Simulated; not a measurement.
Reactions of Ge$_{2}$H$_{14}$Si$_{4}$, SMILES `[SiH3][SiH2][SiH2][GeH2][SiH2][GeH3]`.

Gas-phase electronic energies from the program, PBE0-D4/def2-TZVP geometries. CBS: MP2 limit from def2 TZ/QZ plus the TZ coupled-cluster correction, frozen cores. This one scheme is used for every species. DFT in def2-TZVPP. For Ge outer-core shells are correlated without core-valence functions, which leaves a few kJ/mol of doubt a bond. Scalar relativity is left out up to krypton. One conformer a species, not always the lowest.

```csv
reaction,CCSD(T)/CBS(def2) (kcal/mol)
`[SiH3][SiH2][SiH2][GeH2][SiH2][GeH3]` + H₂O → `O[SiH2][GeH3]` + `[SiH3][SiH2][SiH2][GeH3]`,?
`[SiH3][SiH2][SiH2][GeH2][SiH2][GeH3]` + H₂ → `[SiH3][SiH2][GeH2][SiH2][GeH3]` + SiH₄,-2.2
`[SiH3][SiH2][SiH2][GeH2][SiH2][GeH3]` + `[SiH3][GeH3]` → `[SiH3][GeH2][SiH2][GeH2][SiH2][GeH3]` + `[SiH3][SiH3]`,-3.9
`[SiH3][SiH2][SiH2][GeH2][SiH2][GeH3]` + H₂ → `[SiH3][SiH2][SiH3]` + `[GeH3][SiH2][GeH3]`,4.2
`[SiH3][SiH2][SiH2][GeH2][SiH2][GeH3]` + `C=O` → `O=C[SiH2][SiH2][SiH3]` + `[GeH3][SiH2][GeH3]`,12.4
`[SiH3][SiH2][SiH2][GeH2][SiH2][GeH3]` + `[SiH3][SiH2]CCl` → `ClC[SiH2][GeH3]` + `[SiH3][SiH2][SiH2][GeH2][SiH2][SiH3]`,-0.6
`[SiH3][SiH2][SiH2][GeH2][SiH2][GeH3]` + SiH₄ → `[SiH3][SiH2][SiH2][GeH2][SiH2][SiH3]` + GeH₄,4.0
`[SiH3][SiH2][SiH2][GeH2][SiH2][GeH3]` + `[SiH3]SS` → `S[S][GeH3]` + `[SiH3][SiH2][SiH2][GeH2][SiH2][SiH3]`,?
`[SiH3][SiH2][SiH2][GeH2][SiH2][GeH3]` + `[SiH3][SiH3]` → `[SiH3][SiH2][SiH2][GeH2][SiH2][SiH3]` + `[SiH3][GeH3]`,0.1
`[SiH3][SiH2][SiH2][GeH2][SiH2][GeH3]` + `[SiH3][SiH2]S` → `S[SiH2][GeH3]` + `[SiH3][SiH2][SiH2][GeH2][SiH2][SiH3]`,?
```

Task: Fill in the missing values. (An estimate is asked.)

Result: the program gave: `[SiH3][SiH2][SiH2][GeH2][SiH2][GeH3]` + H₂O → `O[SiH2][GeH3]` + `[SiH3][SiH2][SiH2][GeH3]`: -9.5 kcal/mol; `[SiH3][SiH2][SiH2][GeH2][SiH2][GeH3]` + `[SiH3]SS` → `S[S][GeH3]` + `[SiH3][SiH2][SiH2][GeH2][SiH2][SiH3]`: +6.4 kcal/mol; `[SiH3][SiH2][SiH2][GeH2][SiH2][GeH3]` + `[SiH3][SiH2]S` → `S[SiH2][GeH3]` + `[SiH3][SiH2][SiH2][GeH2][SiH2][SiH3]`: -0.2 kcal/mol.

Largest T1 diagnostic: 0.016, for `O=C[SiH2][SiH2][SiH3]`.

Wall-clock times of runs on species here (2 to 20 atoms): PBE0-D4/def2-TZVPP single point (22 runs), 0.05 to 11 s each on 2 to 8 threads, plus one NVIDIA H100 GPU for 4 of the runs; PBE0-D4/def2-TZVP relaxation (22 runs), 0.15 s to 2.3 min each on 2 to 8 threads, plus one NVIDIA H100 GPU for 4 of the runs; CCSD(T)/def2-TZVPP single point (22 runs), 0.1 s to 5.5 min each on 2 to 8 threads, plus one NVIDIA H100 GPU for 4 of the runs; PBE0-D4/def2-TZVP vibrational analysis (15 runs), 0.15 s to 4.4 min each on 2 to 8 threads. They ran on various AMD EPYC, Arm Neoverse and Intel Xeon processors (where recorded). Some hosts and some GPUs were shared, and the program was a development build.
